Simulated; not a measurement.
Reaction (formal exchange of groups at a Te–C bond): `[Se]=C[TeH]` + propane → `CC(C)[TeH]` + `C=[Se]`

Isolated molecules relaxed with PBE0-D4/def2-TZVP; ΔE leaves out vibrations. CCSD(T)/CBS adds triple-zeta CCSD(T) − MP2 to the extrapolated MP2 energy (def2 sets, frozen cores). Functionals use def2-TZVPP. Elements past krypton have def2 core potentials. For Se, Te outer-core shells are correlated without core-valence functions, which leaves a few kJ/mol of doubt a bond. Scalar relativity is left out up to krypton.

`[Se]=C[TeH]`:

Cartesian coordinates in Å:
```
Se 0.536 2.152 -0.606
C -0.102 0.593 -0.110
Te 1.000 -1.143 0.029
H -1.149 0.470 0.156
H -0.285 -2.072 0.531
```

`CCC`:

Cartesian coordinates in Å:
```
C -1.065 -0.649 0.311
C 0.378 -0.191 0.446
C 0.785 0.791 -0.640
H -1.231 -1.144 -0.651
H -1.753 0.199 0.366
H -1.340 -1.353 1.099
H 0.524 0.270 1.428
H 1.042 -1.061 0.419
H 1.824 1.109 -0.528
H 0.158 1.686 -0.616
H 0.679 0.344 -1.633
```

`CC(C)[TeH]`:

Z-matrix (Å, degrees):
```
C
C 1 1.516
H 1 1.092 2 112.2
H 1 1.094 2 111.3 3 121.4
H 1 1.095 2 109.8 3 -119.8
C 2 1.513 1 112.6 3 178.3
Te 2 2.171 1 107.5 3 -58.3
H 2 1.091 1 109.7 3 55.0
H 6 1.091 2 112.0 1 -179.3
H 6 1.093 2 111.1 1 59.9
H 6 1.097 2 109.8 1 -59.5
H 7 1.659 2 93.7 1 -179.4
```

`C=[Se]`:

Cartesian coordinates in Å:
```
C -0.010 -0.035 0.144
Se 0.109 0.377 -1.543
H -0.747 -0.747 0.509
H 0.648 0.405 0.889
```

```
      species  r2SCAN-D4 energy (Eh)
`[Se]=C[TeH]`            -2708.93385
        `CCC`             -119.10403
 `CC(C)[TeH]`             -387.22602
     `C=[Se]`            -2440.79517
```

(1) Work out ΔE.

Largest T1 diagnostic among the species: 0.015.

Answers

(1) ΔE = (-387.22602) + (-2440.79517) − (-2708.93385) − (-119.10403) = 0.01669 Eh = +43.8 kJ/mol. CCSD(T)/CBS gives +22.7 kJ/mol.

Leaving LDA and LC-ωPBE aside and taking each functional with its dispersion term where it has one, the values, not all of them listed here, spread over 19.5 kJ/mol, from ωB97M-V to PBE-D4. LDA lies −3.0 kJ/mol from PBE without D4. The D4 term adds −5.2 kJ/mol with B3LYP and −2.9 kJ/mol with PBE0; it sums over pairs of atoms, weighted by their polarisabilities, and B3LYP, whose exchange is more repulsive, gets the larger term. From PBE to PBE0 (25 % exact exchange), in def2-TZVPP and without D4, ΔE moves by −8.0 kJ/mol.

B3LYP here is the variant with VWN-RPA as its local correlation; programs differ in this.

Wall times of runs on species here (4 to 12 atoms): LC-wPBE/def2-TZVPP single point (2 runs), 0.65 to 2.3 s each; PBE0-D4/def2-TZVPP single point (4 runs), 0.55 to 4 s each; r2SCAN-D4/def2-TZVPP single point (4 runs), 1.2 to 6 s each; wB97M-V/def2-TZVPP single point (4 runs), 2 to 15 s each; PBE0-D4/def2-TZVP relaxation (4 runs), 2.4 to 28 s each; PBE0-D4/def2-TZVP vibrational analysis (4 runs), 11 s to 3 min each. They ran on 2 to 4 threads of Arm Neoverse V1 or Arm Neoverse V2 (where recorded). Some hosts were shared with other jobs. The program was a development build.
